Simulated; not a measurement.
Start from `Cc1ccc2ccccc2c1` and change one atom or group to get `Oc1ccc2ccccc2c1`.

PBE0-D4/def2-TZVP geometries, multiplicity 1. Each molecule was computed in one conformer, which needn't be the lowest.

| property | `Cc1ccc2ccccc2c1` |
| --- | --- |
| LUMO energy (PBE/def2-TZVPP) / eV | -1.89 |
| HOMO energy (PBE/def2-TZVPP) / eV | -5.36 |
| size of the dipole moment (ωB97M-V/def2-TZVPP) / D | 0.48 |
| HOMO energy (ωB97M-V/def2-TZVPP) / eV | -8.14 |
| HOMO–LUMO gap (B3LYP/def2-TZVPP) / eV | 4.80 |
| LUMO energy (B3LYP/def2-TZVPP) / eV | -1.22 |

**Question.** What does the change do to each property? (Estimate.)

**Answer.** Computed: 
```csv
property,`Oc1ccc2ccccc2c1`,shift
LUMO energy (PBE/def2-TZVPP) / eV,-1.92,-0.03
HOMO energy (PBE/def2-TZVPP) / eV,-5.15,0.21
size of the dipole moment (ωB97M-V/def2-TZVPP) / D,1.56,1.08
HOMO energy (ωB97M-V/def2-TZVPP) / eV,-7.98,0.16
HOMO–LUMO gap (B3LYP/def2-TZVPP) / eV,4.57,-0.23
LUMO energy (B3LYP/def2-TZVPP) / eV,-1.28,-0.06
```

With PBE0 the HOMO rises by 0.17 eV and the LUMO falls by 0.07 eV, so the gap narrows by about 0.24 eV. PBE moves the HOMO by 0.21 eV and ωB97M-V by 0.16 eV. Dipoles are sizes alone; their direction can turn.

B3LYP here is the variant with VWN-RPA as its local correlation; programs differ in this.

Positive LUMOs are unbound, so they and the gaps depend on the basis.

Wall times of runs on species here (19 to 21 atoms): PBE0-D4/def2-TZVPP single point (2 runs), 6 to 11 s each; wB97M-V/def2-TZVPP single point (2 runs), 9.1 to 10 s each; B97M-V/def2-TZVPP single point (2 runs), 11 to 13 s each; PBE0-D4/def2-TZVP relaxation (2 runs), 28 to 38 s each. They ran on one NVIDIA H100 GPU, with 4 to 5 threads of AMD EPYC 7R13. The hosts and some GPUs were shared, so the times are rough. The program was a development build.
